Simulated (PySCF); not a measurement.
Some computed properties have been withheld. Give your best values.

Species: C₇H₁₅GaO.
SMILES: `C1CC[O+]([GaH2-][CH]2CC2)C1`

```json
{"property": "point group", "level": "PBE0-D3(BJ)/def2-SVP", "value": "C1"}
{"property": "rotational constants A, B, C", "level": "PBE0-D3(BJ)/def2-SVP", "value": "?"}
{"property": "dipole moment", "level": "CAM-B3LYP/def2-SVPD", "value": "?"}
{"property": "HOMO energy", "level": "CAM-B3LYP/def2-SVPD", "value": "-8.28 eV"}
{"property": "LUMO energy", "level": "CAM-B3LYP/def2-SVPD", "value": "?"}
{"property": "lowest singlet excitation", "level": "TDDFT CAM-B3LYP/def2-SVPD", "value": "6.37 eV (195 nm, f = 0.018)"}
{"property": "strongest line among the 10 lowest singlet transitions", "level": "TDDFT CAM-B3LYP/def2-SVPD", "value": "?"}
{"property": "lowest triplet excitation (Tamm–Dancoff)", "level": "TDA CAM-B3LYP/def2-SVPD", "value": "6.07 eV"}
{"property": "static isotropic polarisability", "level": "CAM-B3LYP/def2-SVPD", "value": "113.3 au"}
{"property": "vertical ionisation energy", "level": "ΔSCF CAM-B3LYP/def2-SVPD", "value": "8.94 eV"}
{"property": "electronic spatial extent ⟨r²⟩ about the centre of nuclear charge", "level": "CAM-B3LYP/def2-SVPD", "value": "1943 bohr²"}
{"property": "13C chemical shifts (computed TMS as zero) by class", "level": "GIAO PBE0/pcSseg-1", "value": "71.0 (2 C), 25.2 (2 C), 3.7 (2 C), -3.8 (1 C) ppm"}
{"property": "1H chemical shifts (computed TMS as zero) by class", "level": "GIAO PBE0/pcSseg-1", "value": "4.42 (2 H), 3.85 (4 H), 1.86 (4 H), 0.60 (2 H), 0.38 (2 H), -0.58 (1 H) ppm"}
{"property": "isotropic shieldings of nuclei other than C and H, by class", "level": "GIAO PBE0/pcSseg-1", "value": "270 (1 O), 1381 (1 Ga) ppm"}
```

The electronic properties come from PySCF, for the isolated species, density fitting. The structure is a single PBE0-D3(BJ)/def2-SVP conformer in the gas phase; no vibrational or solvent corrections. Relativistic effects, spin–orbit coupling among them, are left out although an element past zinc is present. Atoms bound to Ga lack the heavy atom's spin–orbit term in their shielding, so their NMR values are less reliable. NMR classes are plain means over equivalent atoms (diastereotopic ones count apart unless rotation or inversion swaps them), as if these changed places fast; in this geometry the members of some classes differ.

Problem. What is the LUMO energy?

Solution. 0.97 eV.

Problem. What is the strongest line among the 10 lowest singlet transitions?

Solution. S5 at 7.55 eV (164 nm, f = 0.101).

Problem. The rotational constants A, B, C?

Solution. 2.244, 0.724, 0.627 GHz.

Problem. Give the dipole moment.

Solution. 4.33 D.

The polarisability is 16.80 Å³ as a volume (1 au = 0.148185 Å³), or 1.18 au for each of the 96 electrons. The principal polarisabilities are 101.0, 109.1 and 129.9 au; their mean is the isotropic value. The rotational constants make it an asymmetric top with κ = (2B − A − C)/(A − C) = -0.88, nearer the prolate limit (−1). The ΔSCF ionisation energy exceeds −ε(HOMO) by 0.66 eV with CAM-B3LYP.

Wall times with 24 atoms in the input: PBE0/pcSseg-1 NMR shielding, 54 s; PBE0-D3(BJ)/def2-SVP geometry optimisation, 2.8 min; TDDFT CAM-B3LYP/def2-SVPD, 12 min. They ran on one thread of Arm Neoverse V2. Each time covers all that its run computed. The hosts were shared with other jobs.
